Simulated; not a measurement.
Consider the hydrogenolysis of a C–C bond: `C[C](=N)[AlH2]` + H₂ → `N=[CH][AlH2]` + CH₄.

Computed with an electronic-structure code on PBE0-D4/def2-TZVP structures; ΔE is electronic, products minus reactants. CCSD(T)/CBS adds triple-zeta CCSD(T) − MP2 to the extrapolated MP2 energy (def2 sets, frozen cores). This one scheme is used for every species. DFT in def2-TZVPP. Each species was taken in one conformer, which may not be the lowest.

CCSD(T)/CBS gives -44.4 kJ/mol.

Problem. Another level gave -41.4 kJ/mol. Which?
A. r2SCANh-D4/def2-TZVPP
B. CCSD(T)/def2-TZVPP
C. HF/def2-TZVPP
D. CCSD/def2-TZVPP

Solution. A. r2SCANh-D4 -41.4, CCSD(T)/def2-TZVPP -46.4, CCSD/def2-TZVPP -51.6, HF/def2-TZVPP -67.9 kJ/mol.

Largest T1 diagnostic among the species: 0.012.

From PBE to PBE0 (25 % exact exchange), in def2-TZVPP and without D4, ΔE moves by −4.4 kJ/mol. The D4 term adds +8.5 kJ/mol with B3LYP and +4.6 kJ/mol with PBE0; it sums over pairs of atoms, weighted by their polarisabilities, and B3LYP, whose exchange is more repulsive, gets the larger term.

B3LYP here is the variant with VWN-RPA as its local correlation; programs differ in this.

CCSD(T)/CBS has its own doubt, a few kJ/mol and more with outer-core shells, so smaller differences from it don't rank the levels.

Wall-clock times of runs on species here (2 to 10 atoms): PBE0-D4/def2-TZVPP single point (4 runs), 0.05 to 3.5 s each; PBE0-D4/def2-TZVP vibrational analysis (4 runs), 0.15 s to 2.7 min each. They ran on 2 threads of Arm Neoverse V1 or Arm Neoverse V2 (where recorded). Some hosts were shared, and the program was a development build.
